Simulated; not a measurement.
Molecule: thiophen-3-amine, C4H5NS (charge 0, singlet). SMILES: Nc1ccsc1

Atoms: N1, C2, C3, C4, S5, C6, H7, H8, H9, H10, H11. Bonds: N1-C2, N1-H7, N1-H8, C2-C3, C2-C6, C3-C4, C3-H9, C4-S5, C4-H10, S5-C6, C6-H11.

Optimised bond lengths (Å) and angles (degrees) at several levels: SVWN5/def2-TZVP with the program; PBE/def2-TZVP with the program; PBE0/def2-TZVP with the program.

| coordinate | SVWN5/def2-TZVP | PBE/def2-TZVP | PBE0/def2-TZVP |
|---|---|---|---|
| N1-C2 | 1.379 | 1.402 | ? |
| N1-H7 | 1.017 | 1.017 | ? |
| N1-H8 | 1.017 | 1.017 | ? |
| C2-C3 | 1.418 | 1.431 | ? |
| C2-C6 | 1.375 | 1.383 | ? |
| C3-C4 | 1.364 | 1.373 | ? |
| C3-H9 | 1.093 | 1.090 | ? |
| C4-S5 | 1.695 | 1.716 | ? |
| C2-N1-H7 | 115.8 | 114.0 | ? |
| C2-N1-H8 | 115.3 | 113.6 | ? |
| H7-N1-H8 | 112.5 | 110.5 | ? |
| N1-C2-C3 | 122.8 | 122.6 | 122.6 |
| N1-C2-C6 | 125.6 | 125.5 | ? |

Problem. Fill in the missing entries.

Solution. 
- N1-C2, PBE0/def2-TZVP: 1.392
- N1-H7, PBE0/def2-TZVP: 1.008
- N1-H8, PBE0/def2-TZVP: 1.008
- C2-C3, PBE0/def2-TZVP: 1.424
- C2-C6, PBE0/def2-TZVP: 1.370
- C3-C4, PBE0/def2-TZVP: 1.361
- C3-H9, PBE0/def2-TZVP: 1.083
- C4-S5, PBE0/def2-TZVP: 1.701
- C2-N1-H7, PBE0/def2-TZVP: 114.2
- C2-N1-H8, PBE0/def2-TZVP: 113.9
- H7-N1-H8, PBE0/def2-TZVP: 110.9
- N1-C2-C6, PBE0/def2-TZVP: 125.7
